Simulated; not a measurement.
Results of a calculation; reference values are marked as such.
All-electron atom: Yb4+ in [Xe] 4f12 (the NIST ground configuration). Code: a radial shooting solver on a logarithmic mesh with Libxc functionals. Model: scalar-relativistic Kohn-Sham, HCTH/407, spin-polarised, spherical densities, finite nucleus; open shells are filled with parallel spins first (spin-orbit coupling, left out, can overturn this in heavy ions); Fermi nuclear charge, rms radius 5.3108 fm.

Local quantities along the radius. ELF = 1/(1 + alpha^2) is the electron localisation function; alpha = (tau - tau_W)/tau_unif compares the Pauli kinetic energy density with that of the uniform gas (summed over spins); r v_xc is r times the local exchange-correlation potential of spin up (hartree bohr); s = |grad rho|/(2 (3 pi^2)^(1/3) rho^(4/3)) is the reduced gradient; -r V(r) is the screened charge that the Kohn-Sham potential of spin up presents (atomic units). tau is taken from the large components.

r (bohr)	ELF	alpha	r v_xc	s	-r V(r)
0.001708	0.999	0.02660	-0.1216	0.6845	69.29
0.002259	0.999	0.02972	-0.1557	0.6269	69.05
0.003014	0.999	0.03492	-0.1984	0.5892	68.74
0.004019	0.998	0.04357	-0.2490	0.5710	68.32
0.005361	0.997	0.05864	-0.3068	0.5712	67.77
0.00715	0.993	0.08679	-0.3698	0.5903	67.05
0.009537	0.980	0.1443	-0.4332	0.6290	66.12
0.01272	0.930	0.2733	-0.4883	0.6828	64.93
0.01696	0.753	0.5732	-0.5220	0.7245	63.42
0.02245	0.448	1.110	-0.5353	0.6705	61.59
0.02994	0.332	1.418	-0.6032	0.4514	59.31
0.03993	0.511	0.9785	-0.7300	0.2864	56.56
0.05326	0.722	0.6200	-0.8611	0.3261	53.26
0.07103	0.688	0.6732	-0.9505	0.4505	49.40
0.09474	0.404	1.215	-0.9606	0.4563	44.95
0.1264	0.414	1.190	-1.075	0.2369	40.07
0.1685	0.700	0.6548	-1.246	0.2804	34.81
0.223	0.640	0.7492	-1.282	0.5013	29.56
0.2974	0.253	1.717	-1.154	0.4200	24.09
0.3967	0.550	0.9051	-1.380	0.1647	18.89
0.5291	0.708	0.6426	-1.534	0.3704	14.15
0.7057	0.474	1.054	-1.384	0.5795	10.40
0.9412	0.355	1.348	-1.230	0.5377	7.792
1.255	0.583	0.8463	-1.188	0.6276	6.182
1.674	0.583	0.8451	-0.9748	1.161	5.220
2.215	0.245	1.754	-0.5494	2.486	4.585
2.955	0.018	7.324	-0.5238	7.034	4.526
3.941	0.000	74.31	-0.04905	29.32	4.049

On this mesh the ELF has minima near r = 0.030, 0.11, 0.30, 0.94 bohr, which separate the shells, and maxima near 0.062 (0.74), 0.19 (0.73), 0.53 (0.71), 1.4 (0.63).

Self-consistent cycle (total energy in hartree, residual of the potential): 1: -14032.71184, 2e+01; 2: -14057.08416, 9e+00; 3: -14062.68839, 1e+00; 4: -14062.68651, 2e+00; 5: -14063.12349, 9e-02; 6: -14063.12852, 4e-02; 7: -14063.12859, 2e-02; 8: -14063.12868, 3e-03; 9: -14063.12869, 4e-04; 10: -14063.12869, 4e-05; 11: -14063.12869, 3e-05; 12: -14063.12869, 3e-06; 13: -14063.12869, 1e-06; 14: -14063.12869, 2e-07; 15: -14063.12869, 7e-08; 16: -14063.12869, 2e-08; 17: -14063.12869, 5e-09.

Cost: the calculation behind this took 0.29 s on one thread (processor not recorded).
